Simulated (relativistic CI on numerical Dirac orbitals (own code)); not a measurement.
# Radial parameters of Fm LXXIV

These numbers are calculated, not measured: Dirac-Coulomb-Breit CI, orbitals from a KLI potential per configuration, a model potential for QED, unscaled Slater integrals (own radial code, finite nucleus).

Slater integrals F^k, G^k are unscaled and averaged over j, outside the closed core [Ne]; ζ comes from projecting the Hamiltonian with its Breit term on Σ l·s of the shell.

- 3s²3p⁶3d⁹: ζ(3d) = 903930 cm⁻¹; <r>(3d) = 0.1196, <r^2>(3d) = 0.01661 (bohr units).
- 3s²3p⁵3d¹⁰: ζ(3p) = 7.8e+06 cm⁻¹; <r>(3p) = 0.1301, <r^2>(3p) = 0.01982 (bohr units).
- 3s²3p⁶3d⁸4s: F^2(3d,3d) = 854820, F^4(3d,3d) = 551670, ζ(3d) = 912880, G^2(3d,4s) = 99665 cm⁻¹; <r>(3d) = 0.1191, <r^2>(3d) = 0.01647, <r>(4s) = 0.2469, <r^2>(4s) = 0.06892 (bohr units).

Problem. Give the Racah parameters of the d shell in 3s²3p⁶3d⁸4s.

Solution. B = F²/49 − 5F⁴/441 = 11191 cm⁻¹ and C = 35F⁴/441 = 43783 cm⁻¹.

Averages of the first 10 configurations, taken without configuration mixing, which lowers the lowest level and can move excited configurations by several eV; other configurations of the list can lie among them:

```
Configuration  Parity  States  Average energy above the lowest level (eV)
    3s²3p⁶3d⁹    even      10                                       112.9
   3s²3p⁵3d¹⁰     odd       6                                      1345.3
    3s3p⁶3d¹⁰    even       2                                      2710.8
  3s²3p⁶3d⁸4s    even      90                                      3516.2
  3s²3p⁶3d⁸4p     odd     270                                      4034.6
 3s²3p⁴3d¹⁰4s    even      30                                      5968.1
  3s²3p⁶3d⁸4d    even     450                                      4503.1
  3s²3p⁵3d⁹4s     odd     120                                      4736.1
  3s²3p⁶3d⁸4f     odd     630                                      4795.8
 3s²3p⁴3d¹⁰4p     odd      90                                      6487.3
```

Timing: the run behind this took 0.49 s (wall time) on one thread (processor not recorded).
